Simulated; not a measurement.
Ideal-gas functions of CH₅BOZn (`CO[BH][ZnH]`) at 400 K and 1 bar, from a frequency run at PBE0-D4/def2-TZVP.

Molar mass 109.25 g/mol, point group Cs (symmetry number 1), electronic degeneracy 1, moments of inertia 12.323, 315.464, 324.612 u Å². Harmonic wavenumbers (cm⁻¹, unscaled): 144, 145, 154, 300, 433, 445, 608, 786, 988, 1116, 1180, 1191, 1355, 1477, 1486, 1498, 1833, 2467, 3037, 3123, 3129.

Use S(trans) = R[1.5 ln M + 2.5 ln T − 1.1517]; rotational temperatures θ = 24.2544 K / I; S(rot) = R[ln(√π/σ · √(T³/θAθBθC)) + 1.5]; for each mode x = 1.438777 ν̃/T, S = R[x/(eˣ − 1) − ln(1 − e⁻ˣ)] and H = RT x/(eˣ − 1); 1 cm⁻¹ = 0.0119627 kJ/mol; R = 8.31446 J/(mol·K).

By hand: the entropy, in J/(mol·K).

Translation 173.5. Rotation: θ = 1.9682, 0.0769, 0.0747 K, giving 110.6. Vibration, mode by mode: 13.88, 13.82, 13.33, 8.07, 5.42, 5.24, 3.29, 1.99, 1.11, 0.77, 0.63, 0.61, 0.38, 0.26, 0.25, 0.24, 0.09, 0.01, 0.00, 0.00, 0.00, in all 69.4. Electronic 0.0. Sum 353.5 J/(mol·K).

By hand: H − E and G − E in kJ/mol, counted from the electronic energy.

Zero-point energy ½ × 26895 × 0.0119627 = 160.9; thermal vibration 15.1; translation, rotation and pV give 4 RT = 13.3. H − E = 189.3 kJ/mol, and G − E = 189.3 − 400 × 353.5/1000 = 47.9 kJ/mol.

Vibration gives 20 % of the entropy, 27.7 J/(mol·K) of it from the modes under 150 cm⁻¹: soft modes count most, and the harmonic formula is weakest for them. The sum counts one conformer and one mirror image; others add a mixing term.

Wall times of runs on this molecule (9 atoms): PBE0-D4/def2-TZVP relaxation, 32 s; PBE0-D4/def2-TZVP vibrational analysis, 85 s. They ran on 4 threads of Arm Neoverse V2. The hosts were shared with other jobs. The program was a development build.
